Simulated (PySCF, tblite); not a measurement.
Isomers of C2H7ClSi2. All values are computed: GFN2-xTB (tblite) harmonic vibrations without scaling, gas phase. Against measured fundamentals such values can be off by several per cent, at times by over 20. Modes of hydrogen on silicon can be 10 to 20 % off. One conformer each.

Electronic energies: PBE0-D3(BJ)/def2-SVP at its own geometries (PySCF, gas phase).

```json
{"SMILES": "Cl[SiH]1C[SiH2]C1", "electronic energy, lowest = 0 (kJ/mol)": "0.0"}
{"SMILES": "ClC1[SiH2]C[SiH2]1", "electronic energy, lowest = 0 (kJ/mol)": "183.0"}
{"SMILES": "[SiH3]/C=C/[SiH2]Cl", "electronic energy, lowest = 0 (kJ/mol)": "125.0"}
{"SMILES": "[SiH3]/C=C\\[SiH2]Cl", "electronic energy, lowest = 0 (kJ/mol)": "134.1"}
{"SMILES": "[SiH3]/C=C(/[SiH3])Cl", "electronic energy, lowest = 0 (kJ/mol)": "263.9"}
{"SMILES": "[SiH3]/C=C(\\[SiH3])Cl", "electronic energy, lowest = 0 (kJ/mol)": "272.3"}
{"SMILES": "C=C[SiH2][SiH2]Cl", "electronic energy, lowest = 0 (kJ/mol)": "125.6"}
```

**Question.** How do GFN2-xTB zero-point energies change the relative energies?

**Answer.** 
| SMILES | ZPE (kJ/mol) | of it from modes above 1550 cm⁻¹ | electronic (kJ/mol) | with ZPE, lowest = 0 (kJ/mol) | lowest mode (cm⁻¹) | rings |
| --- | --- | --- | --- | --- | --- | --- |
| Cl[SiH]1C[SiH2]C1 | 207.5 | 112.7 | 0.0 | 0.0 | 49 | 1 |
| [SiH3]/C=C/[SiH2]Cl | 191.3 | 113.3 | 125.0 | 108.8 | 36 | 0 |
| C=C[SiH2][SiH2]Cl | 197.0 | 117.7 | 125.6 | 115.1 | 11i | 0 |
| [SiH3]/C=C\[SiH2]Cl | 191.6 | 112.8 | 134.1 | 118.1 | 34 | 0 |
| ClC1[SiH2]C[SiH2]1 | 199.3 | 108.3 | 183.0 | 174.8 | 42 | 1 |
| [SiH3]/C=C(/[SiH3])Cl | 183.4 | 109.3 | 263.9 | 239.7 | 82 | 0 |
| [SiH3]/C=C(\[SiH3])Cl | 183.0 | 108.9 | 272.3 | 247.8 | 60 | 0 |

The zero-point energies span 24.5 kJ/mol, from `[SiH3]/C=C(\[SiH3])Cl` to `Cl[SiH]1C[SiH2]C1`. Slightly imaginary modes are left out of the zero-point energy: `C=C[SiH2][SiH2]Cl` 10.6i cm⁻¹. The order is unchanged.

**Question.** And how do the electronic energies of GFN2-xTB itself compare?

**Answer.** `Cl[SiH]1C[SiH2]C1` 0.0; `[SiH3]/C=C/[SiH2]Cl` 5.8; `C=C[SiH2][SiH2]Cl` 38.2; `[SiH3]/C=C\[SiH2]Cl` 11.1; `ClC1[SiH2]C[SiH2]1` 129.7; `[SiH3]/C=C(/[SiH3])Cl` 99.4; `[SiH3]/C=C(\[SiH3])Cl` 103.5 kJ/mol, lowest = 0. Against the energies above, taken from the same isomer `Cl[SiH]1C[SiH2]C1`, the largest difference is 168.8 kJ/mol. The two levels were optimised apart and needn't hold the same conformer.

**Question.** What do entropy and thermal enthalpy add at 298.15 K and 1 bar (rigid rotor, harmonic oscillator, one conformer each)?

**Answer.** 
| SMILES | point group | symmetry number | S (J/(mol K)) | H − H(0) (kJ/mol) | ZPE + H − H(0) − TS (kJ/mol) |
| --- | --- | --- | --- | --- | --- |
| Cl[SiH]1C[SiH2]C1 | Cs | 1 | 357.6 | 22.06 | 123.0 |
| [SiH3]/C=C/[SiH2]Cl | C1 | 1 | 393.1 | 25.45 | 99.5 |
| [SiH3]/C=C\[SiH2]Cl | C1 | 1 | 384.1 | 24.68 | 101.8 |
| ClC1[SiH2]C[SiH2]1 | Cs | 1 | 359.6 | 22.35 | 114.5 |
| [SiH3]/C=C(/[SiH3])Cl | Cs | 1 | 382.5 | 25.44 | 94.8 |

Not tabulated: `C=C[SiH2][SiH2]Cl` (lowest mode only 11i cm⁻¹); `[SiH3]/C=C(\[SiH3])Cl` (point group not settled).

Wall time of the runs with 12 atoms in the input: PBE0-D3(BJ)/def2-SVP geometry optimisation in PySCF (7 runs), 25 to 95 s each. They ran on one thread of various Arm Neoverse processors. The hosts were shared, so the times are rough.
